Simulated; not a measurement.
def2 core potentials replace the inner electrons of Sn.

Species: drum (HSn)5(phenylSn)O6(HCO2)6 (charge 0, multiplicity 1).

Computed with PBE-D3(BJ)/def2-SVP. No frequencies were computed at this level.

Input:
```yaml
crystal:
  periodic: [false, false, false]
  atoms:
    - { symbol: Sn, position_ang: [1.5384, 0.0, 0.1452] }
    - { symbol: O, position_ang: [0.1649, 1.5978, 0.1452] }
    - { symbol: Sn, position_ang: [-1.9056, 1.9884, 0.1452] }
    - { symbol: O, position_ang: [-2.6026, 0.0, 0.1452] }
    - { symbol: Sn, position_ang: [-1.9056, -1.9884, 0.1452] }
    - { symbol: O, position_ang: [0.1649, -1.5978, 0.1452] }
    - { symbol: O, position_ang: [1.0874, 0.0, -1.9548] }
    - { symbol: Sn, position_ang: [0.3904, 1.9884, -1.9548] }
    - { symbol: O, position_ang: [-1.6801, 1.5978, -1.9548] }
    - { symbol: Sn, position_ang: [-3.0536, 0.0, -1.9548] }
    - { symbol: O, position_ang: [-1.6801, -1.5978, -1.9548] }
    - { symbol: Sn, position_ang: [0.3904, -1.9884, -1.9548] }
    - { symbol: O, position_ang: [3.2451, 1.3567, -0.1489] }
    - { symbol: O, position_ang: [2.4187, 2.7881, -1.6607] }
    - { symbol: C, position_ang: [3.3342, 2.3624, -0.9048] }
    - { symbol: H, position_ang: [4.2695, 2.9024, -0.9048] }
    - { symbol: O, position_ang: [0.0688, 4.1448, -1.6607] }
    - { symbol: O, position_ang: [-1.5841, 4.1448, -0.1489] }
    - { symbol: C, position_ang: [-0.7576, 4.7248, -0.9048] }
    - { symbol: H, position_ang: [-0.7576, 5.8048, -0.9048] }
    - { symbol: O, position_ang: [-3.9339, 2.7881, -0.1489] }
    - { symbol: O, position_ang: [-4.7603, 1.3567, -1.6607] }
    - { symbol: C, position_ang: [-4.8494, 2.3624, -0.9048] }
    - { symbol: H, position_ang: [-5.7847, 2.9024, -0.9048] }
    - { symbol: O, position_ang: [-4.7603, -1.3567, -1.6607] }
    - { symbol: O, position_ang: [-3.9339, -2.7882, -0.1489] }
    - { symbol: C, position_ang: [-4.8494, -2.3624, -0.9048] }
    - { symbol: H, position_ang: [-5.7847, -2.9024, -0.9048] }
    - { symbol: O, position_ang: [-1.5841, -4.1448, -0.1489] }
    - { symbol: O, position_ang: [0.0688, -4.1448, -1.6607] }
    - { symbol: C, position_ang: [-0.7576, -4.7248, -0.9048] }
    - { symbol: H, position_ang: [-0.7576, -5.8048, -0.9048] }
    - { symbol: O, position_ang: [2.4187, -2.7882, -1.6607] }
    - { symbol: O, position_ang: [3.2451, -1.3567, -0.1489] }
    - { symbol: C, position_ang: [3.3342, -2.3624, -0.9048] }
    - { symbol: H, position_ang: [4.2695, -2.9024, -0.9048] }
    - { symbol: H, position_ang: [-2.2565, 2.5961, 1.7046] }
    - { symbol: H, position_ang: [-2.2565, -2.5961, 1.7046] }
    - { symbol: H, position_ang: [0.7413, 2.5961, -3.5141] }
    - { symbol: H, position_ang: [-3.7553, 0.0, -3.5141] }
    - { symbol: H, position_ang: [0.7413, -2.5961, -3.5141] }
    - { symbol: C, position_ang: [2.4207, 0.0, 2.1059] }
    - { symbol: C, position_ang: [2.5639, -1.196, 2.8323] }
    - { symbol: C, position_ang: [3.1366, -1.1935, 4.1069] }
    - { symbol: C, position_ang: [3.5743, 0.0003, 4.6749] }
    - { symbol: C, position_ang: [3.4408, 1.1938, 3.97] }
    - { symbol: C, position_ang: [2.8687, 1.196, 2.6951] }
    - { symbol: H, position_ang: [2.2325, -2.1464, 2.4155] }
    - { symbol: H, position_ang: [3.2408, -2.1257, 4.6561] }
    - { symbol: H, position_ang: [4.0195, 0.0004, 5.6661] }
    - { symbol: H, position_ang: [3.7826, 2.1261, 4.4123] }
    - { symbol: H, position_ang: [2.7794, 2.146, 2.1694] }
basis:
  gaussian: { orbitals: def2-svp }
hamiltonian:
  xc: pbe
  dispersion: d3bj
relax:
  max_steps: 150
  f_tol: 0.02
scf:
  lower_state_search: "off"
```

Output:

```
[...]
reference -84462.96641514 eV, -3103.9567647014 hartree; 182, 182 occupied and 474, 474 virtual orbitals, 7144 factors
relax step   7: F+E_penalty+E_count = -84465.62674915 eV  Δ(F+E_penalty+E_count) = -1.826e-2 eV  max|allowed force component| = 8.010e-2 eV/Å  Δτ_max = 0.1954 Å  (21 SCF iters, accepted)
these checks for a lower state are left out or cut short: stability, starts, cluster_reference, orbital_swaps, neighbouring_geometries, increment
7144 factors; their error is unknown
mean field -84462.96915730 eV, -3103.9568654740 hartree, gradient 2.4e-6 eV, S^2 0.000000; 0 other end points of the search recorded, 0 dependent functions left out
reference -84462.96925309 eV, -3103.9568689943 hartree; 182, 182 occupied and 474, 474 virtual orbitals, 7144 factors
relax step   8: F+E_penalty+E_count = -84465.63370540 eV  Δ(F+E_penalty+E_count) = -6.956e-3 eV  max|allowed force component| = 2.169e-1 eV/Å  Δτ_max = 0.1951 Å  (21 SCF iters, accepted)
these checks for a lower state are left out or cut short: stability, starts, cluster_reference, orbital_swaps, neighbouring_geometries, increment
7144 factors; their error is unknown
mean field -84462.89697229 eV, -3103.9542127238 hartree, gradient 1.3e-6 eV, S^2 0.000000; 0 other end points of the search recorded, 0 dependent functions left out
reference -84462.89706825 eV, -3103.9542162505 hartree; 182, 182 occupied and 474, 474 virtual orbitals, 7144 factors
relax step   9: F+E_penalty+E_count = -84465.56583841 eV  Δ(F+E_penalty+E_count) = +6.787e-2 eV  max|allowed force component| = 7.460e-1 eV/Å  Δτ_max = 0.1954 Å  (21 SCF iters, rejected (line search))
these checks for a lower state are left out or cut short: stability, starts, cluster_reference, orbital_swaps, neighbouring_geometries, increment
7144 factors; their error is unknown
mean field evaluation 96: about -84462.9837 eV, gradient 2.3e-6 eV
mean field -84462.98372737 eV, -3103.9574009143 hartree, gradient 2.3e-6 eV, S^2 0.000000; 0 other end points of the search recorded, 0 dependent functions left out
reference -84462.98382320 eV, -3103.9574044358 hartree; 182, 182 occupied and 474, 474 virtual orbitals, 7144 factors
relax step  10: F+E_penalty+E_count = -84465.65074723 eV  Δ(F+E_penalty+E_count) = -1.704e-2 eV  max|allowed force component| = 5.675e-2 eV/Å  Δτ_max = 0.0977 Å  (22 SCF iters, accepted)
these checks for a lower state are left out or cut short: stability, starts, cluster_reference, orbital_swaps, neighbouring_geometries, increment
7144 factors; their error is unknown
mean field -84462.98679684 eV, -3103.9575137152 hartree, gradient 2.2e-6 eV, S^2 0.000000; 0 other end points of the search recorded, 0 dependent functions left out
reference -84462.98689274 eV, -3103.9575172393 hartree; 182, 182 occupied and 474, 474 virtual orbitals, 7144 factors
relax step  11: F+E_penalty+E_count = -84465.65627313 eV  Δ(F+E_penalty+E_count) = -5.526e-3 eV  max|allowed force component| = 7.589e-2 eV/Å  Δτ_max = 0.0976 Å  (22 SCF iters, accepted)
these checks for a lower state are left out or cut short: stability, starts, cluster_reference, orbital_swaps, neighbouring_geometries, increment
7144 factors; their error is unknown
mean field -84462.98896032 eV, -3103.9575932218 hartree, gradient 2.1e-6 eV, S^2 0.000000; 0 other end points of the search recorded, 0 dependent functions left out
reference -84462.98905628 eV, -3103.9575967480 hartree; 182, 182 occupied and 474, 474 virtual orbitals, 7144 factors
relax step  12: F+E_penalty+E_count = -84465.66191401 eV  Δ(F+E_penalty+E_count) = -5.641e-3 eV  max|allowed force component| = 1.159e-1 eV/Å  Δτ_max = 0.1446 Å  (22 SCF iters, accepted)
these checks for a lower state are left out or cut short: stability, starts, cluster_reference, orbital_swaps, neighbouring_geometries, increment
7144 factors; their error is unknown
mean field -84462.98675651 eV, -3103.9575122332 hartree, gradient 2.8e-6 eV, S^2 0.000000; 0 other end points of the search recorded, 0 dependent functions left out
reference -84462.98685243 eV, -3103.9575157582 hartree; 182, 182 occupied and 474, 474 virtual orbitals, 7144 factors
relax step  13: F+E_penalty+E_count = -84465.66557442 eV  Δ(F+E_penalty+E_count) = -3.660e-3 eV  max|allowed force component| = 2.057e-1 eV/Å  Δτ_max = 0.1954 Å  (21 SCF iters, accepted)
these checks for a lower state are left out or cut short: stability, starts, cluster_reference, orbital_swaps, neighbouring_geometries, increment
7144 factors; their error is unknown
mean field -84462.98722258 eV, -3103.9575293609 hartree, gradient 2.3e-6 eV, S^2 0.000000; 0 other end points of the search recorded, 0 dependent functions left out
reference -84462.98731846 eV, -3103.9575328844 hartree; 182, 182 occupied and 474, 474 virtual orbitals, 7144 factors
relax step  14: F+E_penalty+E_count = -84465.66717062 eV  Δ(F+E_penalty+E_count) = -1.596e-3 eV  max|allowed force component| = 2.062e-1 eV/Å  Δτ_max = 0.0381 Å  (24 SCF iters, accepted)
these checks for a lower state are left out or cut short: stability, starts, cluster_reference, orbital_swaps, neighbouring_geometries, increment
7144 factors; their error is unknown
mean field evaluation 128: about -84462.9867 eV, gradient 2.9e-4 eV
mean field -84462.98674571 eV, -3103.9575118362 hartree, gradient 2.2e-6 eV, S^2 0.000000; 0 other end points of the search recorded, 0 dependent functions left out
reference -84462.98684153 eV, -3103.9575153577 hartree; 182, 182 occupied and 474, 474 virtual orbitals, 7144 factors
relax step  15: F+E_penalty+E_count = -84465.66840481 eV  Δ(F+E_penalty+E_count) = -1.234e-3 eV  max|allowed force component| = 1.847e-1 eV/Å  Δτ_max = 0.0418 Å  (23 SCF iters, accepted)
these checks for a lower state are left out or cut short: stability, starts, cluster_reference, orbital_swaps, neighbouring_geometries, increment
7144 factors; their error is unknown
mean field -84462.98376666 eV, -3103.9574023581 hartree, gradient 2.3e-6 eV, S^2 0.000000; 0 other end points of the search recorded, 0 dependent functions left out
reference -84462.98386234 eV, -3103.9574058743 hartree; 182, 182 occupied and 474, 474 virtual orbitals, 7144 factors
relax step  16: F+E_penalty+E_count = -84465.66900495 eV  Δ(F+E_penalty+E_count) = -6.001e-4 eV  max|allowed force component| = 9.147e-2 eV/Å  Δτ_max = 0.1088 Å  (22 SCF iters, accepted)
these checks for a lower state are left out or cut short: stability, starts, cluster_reference, orbital_swaps, neighbouring_geometries, increment
7144 factors; their error is unknown
mean field -84462.97230306 eV, -3103.9569810787 hartree, gradient 2.7e-6 eV, S^2 0.000000; 0 other end points of the search recorded, 0 dependent functions left out
reference -84462.97239857 eV, -3103.9569845883 hartree; 182, 182 occupied and 474, 474 virtual orbitals, 7144 factors
relax step  17: F+E_penalty+E_count = -84465.66225140 eV  Δ(F+E_penalty+E_count) = +6.754e-3 eV  max|allowed force component| = 2.555e-1 eV/Å  Δτ_max = 0.1818 Å  (22 SCF iters, rejected (line search))
these checks for a lower state are left out or cut short: stability, starts, cluster_reference, orbital_swaps, neighbouring_geometries, increment
7144 factors; their error is unknown
mean field -84462.98179614 eV, -3103.9573299428 hartree, gradient 2.3e-6 eV, S^2 0.000000; 0 other end points of the search recorded, 0 dependent functions left out
reference -84462.98189175 eV, -3103.9573334563 hartree; 182, 182 occupied and 474, 474 virtual orbitals, 7144 factors
relax step  18: F+E_penalty+E_count = -84465.66928034 eV  Δ(F+E_penalty+E_count) = -2.754e-4 eV  max|allowed force component| = 5.554e-2 eV/Å  Δτ_max = 0.0604 Å  (23 SCF iters, accepted)
these checks for a lower state are left out or cut short: stability, starts, cluster_reference, orbital_swaps, neighbouring_geometries, increment
7144 factors; their error is unknown
mean field -84462.98399090 eV, -3103.9574105986 hartree, gradient 2.3e-6 eV, S^2 0.000000; 0 other end points of the search recorded, 0 dependent functions left out
reference -84462.98408653 eV, -3103.9574141130 hartree; 182, 182 occupied and 474, 474 virtual orbitals, 7144 factors
relax step  19: F+E_penalty+E_count = -84465.67049519 eV  Δ(F+E_penalty+E_count) = -1.215e-3 eV  max|allowed force component| = 1.835e-2 eV/Å  Δτ_max = 0.0179 Å  (25 SCF iters, accepted)
Total energy: -84465.67059082 eV, -3104.0561413249 hartree
Atom 0 at     1.815427     0.010573    -0.045919 Å, force     0.001252    -0.001806    -0.003241 eV/Å
Atom 1 at     0.542401     1.724301    -0.158564 Å, force    -0.000499     0.002000    -0.005939 eV/Å
Atom 2 at    -1.495910     1.958643     0.387874 Å, force     0.002147     0.002526    -0.004036 eV/Å
Atom 3 at    -2.330022     0.002038     0.250287 Å, force    -0.001928    -0.003136     0.001095 eV/Å
Atom 4 at    -1.486612    -1.948401     0.404032 Å, force     0.003374    -0.001984    -0.002372 eV/Å
Atom 5 at     0.553806    -1.713074    -0.142922 Å, force     0.000786    -0.000914    -0.004159 eV/Å
Atom 6 at     1.247039     0.000498    -2.106804 Å, force     0.000575     0.001685    -0.000373 eV/Å
Atom 7 at     0.404882     1.951096    -2.271761 Å, force    -0.004476     0.001119     0.005669 eV/Å
Atom 8 at    -1.638798     1.685727    -1.734727 Å, force    -0.001545     0.000713     0.002344 eV/Å
Atom 9 at    -2.923154    -0.008823    -1.806951 Å, force     0.002376     0.001114    -0.001285 eV/Å
Atom 10 at    -1.628510    -1.696110    -1.718812 Å, force    -0.001360    -0.000199     0.000943 eV/Å
Atom 11 at     0.416388    -1.957034    -2.255419 Å, force    -0.001925    -0.001425     0.004460 eV/Å
Atom 12 at     3.430532     1.441597    -0.540879 Å, force     0.000539     0.000263    -0.003471 eV/Å
Atom 13 at     2.494625     2.692475    -2.211524 Å, force     0.002669    -0.001250    -0.002526 eV/Å
Atom 14 at     3.427341     2.342430    -1.431671 Å, force    -0.003144     0.003933     0.009053 eV/Å
Atom 15 at     4.387109     2.909651    -1.543055 Å, force     0.000377    -0.002925    -0.003345 eV/Å
Atom 16 at     0.057768     4.111099    -1.927331 Å, force    -0.000922     0.002312     0.004785 eV/Å
Atom 17 at    -1.181696     4.117966    -0.005759 Å, force    -0.000363     0.000364     0.001090 eV/Å
Atom 18 at    -0.567258     4.657867    -0.971451 Å, force     0.001876     0.002250    -0.006572 eV/Å
Atom 19 at    -0.577809     5.778284    -0.983138 Å, force     0.000202    -0.003668     0.002322 eV/Å
Atom 20 at    -3.585031     2.692001     0.344728 Å, force     0.005619     0.004519     0.001835 eV/Å
Atom 21 at    -4.549836     1.392189    -1.268626 Å, force     0.000360    -0.001743    -0.005948 eV/Å
Atom 22 at    -4.535495     2.312135    -0.399451 Å, force    -0.006211    -0.009514     0.010683 eV/Å
Atom 23 at    -5.500450     2.866021    -0.269013 Å, force     0.001540     0.004477    -0.004232 eV/Å
Atom 24 at    -4.541224    -1.416002    -1.253699 Å, force    -0.000531     0.007328    -0.007148 eV/Å
Atom 25 at    -3.569145    -2.695991     0.371033 Å, force     0.005802    -0.001710     0.005009 eV/Å
Atom 26 at    -4.522101    -2.327353    -0.376153 Å, force    -0.002636    -0.001573     0.005923 eV/Å
Atom 27 at    -5.483418    -2.886148    -0.240526 Å, force    -0.001795    -0.002062    -0.002457 eV/Å
Atom 28 at    -1.154634    -4.110033     0.036548 Å, force    -0.003171    -0.000960    -0.004877 eV/Å
Atom 29 at     0.080075    -4.114983    -1.888165 Å, force    -0.003158    -0.000184    -0.001832 eV/Å
Atom 30 at    -0.537500    -4.655871    -0.924408 Å, force     0.011628    -0.001633     0.008026 eV/Å
Atom 31 at    -0.535590    -5.776300    -0.920810 Å, force    -0.004894     0.000973    -0.003113 eV/Å
Atom 32 at     2.507335    -2.685873    -2.200171 Å, force     0.001565     0.000341    -0.002081 eV/Å
Atom 33 at     3.452906    -1.386077    -0.572922 Å, force    -0.001830     0.003330     0.001457 eV/Å
Atom 34 at     3.448861    -2.303506    -1.445325 Å, force     0.000910    -0.004900     0.004453 eV/Å
Atom 35 at     4.416285    -2.855605    -1.565892 Å, force    -0.001618     0.000782    -0.002776 eV/Å
Atom 36 at    -1.374003     2.157341     2.088792 Å, force    -0.000027    -0.001267    -0.000042 eV/Å
Atom 37 at    -1.355747    -2.129658     2.106689 Å, force    -0.002855     0.001687    -0.000141 eV/Å
Atom 38 at     0.295623     2.124491    -3.976763 Å, force     0.003409    -0.002182     0.000483 eV/Å
Atom 39 at    -3.364406    -0.019897    -3.467473 Å, force    -0.001265     0.000098     0.000217 eV/Å
Atom 40 at     0.301608    -2.142681    -3.958882 Å, force     0.000180     0.001256    -0.000175 eV/Å
Atom 41 at     2.131259    -0.000269     2.068676 Å, force     0.004342     0.001124     0.002182 eV/Å
Atom 42 at     1.999414    -1.208324     2.777611 Å, force     0.000051     0.004049    -0.004986 eV/Å
Atom 43 at     2.137676    -1.213138     4.175322 Å, force    -0.001077     0.013699     0.008301 eV/Å
Atom 44 at     2.403566    -0.016163     4.859823 Å, force    -0.002340    -0.003937    -0.018351 eV/Å
Atom 45 at     2.533079     1.188489     4.149408 Å, force    -0.004072    -0.003594     0.006480 eV/Å
Atom 46 at     2.395627     1.200556     2.751722 Å, force    -0.002502    -0.008282    -0.000814 eV/Å
Atom 47 at     1.784034    -2.143556     2.238379 Å, force    -0.000976    -0.003974     0.000382 eV/Å
Atom 48 at     2.034149    -2.156606     4.732716 Å, force     0.000427    -0.008454     0.001972 eV/Å
Atom 49 at     2.508099    -0.021584     5.955167 Å, force     0.004821     0.000284     0.013776 eV/Å
Atom 50 at     2.739834     2.126328     4.687592 Å, force     0.000816     0.003799    -0.002051 eV/Å
Atom 51 at     2.491902     2.146061     2.197169 Å, force    -0.000523     0.007255    -0.004596 eV/Å
Dipole moment:     0.104384     0.013248     0.273876 e Å
Checks for a lower state left out: stability, starts, cluster_reference, orbital_swaps, neighbouring_geometries, increment
```

Cost: around 50 core-minutes (rough).
